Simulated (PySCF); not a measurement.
2,2-difluorooxete (C3H2F2O), SMILES FC1(OC=C1)F. The structure is a stationary point at PBE-D3(BJ)/def2-SVP.

These are PBE-D3(BJ)/def2-SVP (PySCF 2.14.0) values and carry that method's errors.

Harmonic wavenumbers (cm⁻¹): 230, 342, 465, 501, 621, 656, 730, 808, 890, 952, 1046, 1076, 1205, 1258, 1304, 1599, 3174, 3243. Rotational constants (GHz): 6.307, 3.671, 3.441; symmetry number 1.

Question: Work out the zero-point energy and the ideal-gas rigid-rotor harmonic-oscillator thermochemistry at 298.15 K and 1 atm.

Answer: ZPE = ½ Σ hcν = ½ × 20099 cm⁻¹ = 28.73 kcal/mol. H − E(el) = 32.37 kcal/mol. Entropy in cal/(mol K): translation 39.47, rotation 25.80, vibration 6.26, total 71.53. G − E(el) = 11.05 kcal/mol. Cp = 19.37 cal/(mol K).
